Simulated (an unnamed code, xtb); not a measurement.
One start, two levels: H9Si4 (intended: SMILES [SiH3][Si]([SiH3])[SiH3]), flat 2D drawing taken as the geometry.

```xyz
13

Si    -1.2053     1.6748    -1.0509
Si     0.0003    -0.0003     0.0002
Si    -0.9936    -1.2764     1.6580
Si     2.1996    -0.3994    -0.6064
H     -1.9695     2.7368    -1.7174
H     -0.0362     1.9959    -1.8799
H     -2.3731     1.3540    -0.2228
H     -1.6229    -2.0846     2.7079
H      0.2504    -2.0342     1.8204
H     -2.2415    -0.5162     1.4950
H      3.5925    -0.6521    -0.9906
H      2.2770    -1.4783     0.3839
H      2.1222     0.6799    -1.5971
```
Charge 0, spin multiplicity 2.

With GFN2-xTB in xtb the first stationary point (saddle of order 3, 40i, 38i, 30i cm⁻¹; C3v) lies 96.0 kcal/mol below the start; after following the imaginary mode down by a further 0.50 kcal/mol, the intended bonds are there; point group C3v.

Question: What does B3LYP (VWN5)/def2-TZVP, unrestricted as run in the unnamed code give from the same start?

Answer: A different structure: the first stationary point (saddle of order 3 or more (726i, 720i, 101i, 16i cm⁻¹; values under 40i may be noise); Cs) lies 93.0 kcal/mol below the start; after following the imaginary mode down by a further 75.8 kcal/mol, it ends as separated H6Si3 + H3Si (closest contact H7···H10 6.7 Å); point group C1.
Distances (Å): Si1–Si2 2.155, Si1–H5 1.479, Si1–H6 1.478, Si2–Si4 2.331, Si2–H7 1.482, Si3–H8 1.483, Si3–H9 1.483, Si3–H10 1.483, Si4–H11 1.484, Si4–H12 1.484, Si4–H13 1.482; angles (°): Si2–Si1–H5 122.7, Si2–Si1–H6 120.5, H5–Si1–H6 112.9, Si1–Si2–Si4 120.2, Si1–Si2–H7 116.7, Si4–Si2–H7 117.6, H8–Si3–H9 111.0, H8–Si3–H10 111.1, H9–Si3–H10 111.0, Si2–Si4–H11 112.0, Si2–Si4–H12 110.2, Si2–Si4–H13 108.0, H11–Si4–H12 108.1, H11–Si4–H13 109.4 (the first ones only); closest contact between the pieces: H7···H10 6.67. GFN2-xTB: This xTB method has no spin polarisation; the multiplicity only sets the occupations.
GFN2-xTB: At the first point: The run left the plane of its flat start without a push: numerical noise or an electronic solution of lower symmetry broke it.
B3LYP (VWN5): Another start of this set ends 52.2 kcal/mol lower at this level (the intended structure, SMILES [SiH3][Si]([SiH3])[SiH3]; C3v).
B3LYP (VWN5): <S²> = 0.75.
B3LYP (VWN5): Which piece holds the spin is not read from the run.
B3LYP (VWN5): At the first point: The run stayed in the plane of its flat start, unlike the xTB run, so the different outcomes need not come from the levels alone. Held flat, it had already broken Si2–Si3 and Si2–Si4 and moved H7 from Si1 to Si2. <S²> is 1.76 against 0.75 for a pure state, so the energy is that of a mixture of spin states.
B3LYP (VWN5): At the end point: Distances between the pieces and their soft modes are only loosely converged. Bonds are judged by distance (1.2 times the sum of covalent radii, 1.32 for bridging hydrogen, 1.5 where pieces are held stiffly; atoms across a flat four-ring of two O, N, S or halogen bridges, and doubly bridged s-block atoms, are not joined).
